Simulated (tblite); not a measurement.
Species: CH6Cl2GeSi.
Atom-mapped SMILES: `[Cl:1][CH:2]([Cl:3])[SiH2:4][GeH3:5]` (hydrogens: H6 on C2; H7, H8 on Si4; H9, H10, H11 on Ge5)

Cartesian coordinates in Å at the GFN2-xTB level; atoms count from 1:
```
atom  x, y, z in Å
Cl1   -1.4682    0.3403   -1.8745
C2    -1.6536    0.1758   -0.1193
Cl3   -1.4978    1.7700    0.6409
Si4   -0.1991   -0.9099    0.5130
Ge5    1.6842    0.2920   -0.1506
H6    -2.6641   -0.1771    0.0697
H7    -0.3954   -1.0328    1.9588
H8    -0.3747   -2.2154   -0.1264
H9     1.8193    0.4851   -1.6255
H10    2.9593   -0.3863    0.2508
H11    1.7957    1.6609    0.4371
```

Level: GFN2-xTB in tblite, geometry and Hessian alike; calculated harmonic values, unscaled, isolated species. Errors from tens to a few hundred cm⁻¹ against measured bands are possible. Modes of hydrogen on germanium and silicon can be 10 to 20 % off. One conformer, not necessarily the lowest. The optimisation stopped once no atom felt more than 0.01 eV/Å.

Lowest wavenumbers of the output (negative numbers stand for imaginary wavenumbers):
```
mode    cm-1
  1     -60.3
  2      70.5
  3      76.3
  4     135.2
  5     220.6
  6     296.7
  7     364.7
  8     371.2
  9     429.5
 10     473.2
```

Task: Is this structure a minimum?

Result: No. 1 mode is imaginary beyond 20i (60i cm⁻¹), so at this level the point lies at or near a first-order saddle.

Task: Which atoms move in the imaginary mode?

Result: 60i: H11 (Ge–H hydrogen) 24 %, H9 (Ge–H hydrogen) 24 %, H10 (Ge–H hydrogen) 16 %, Cl1 (alkyl chlorine) 13 %. These are shares of the mass-weighted motion.

Task: What is the remedy?

Result: Step along that mode in both directions, optimise again with tighter thresholds and repeat the frequencies. The zero-point energy of this point (35.5 kcal/mol) counts the 26 real modes alone, and thermal corrections from it aren't those of a minimum.

Run time: the GFN2-xTB harmonic vibrations run behind this (11 atoms in its input) took 1.3 s of wall time on one thread of Intel Xeon at 2.5 GHz, with a peak memory of 0.18 GiB. The host was shared, so the time is rough.
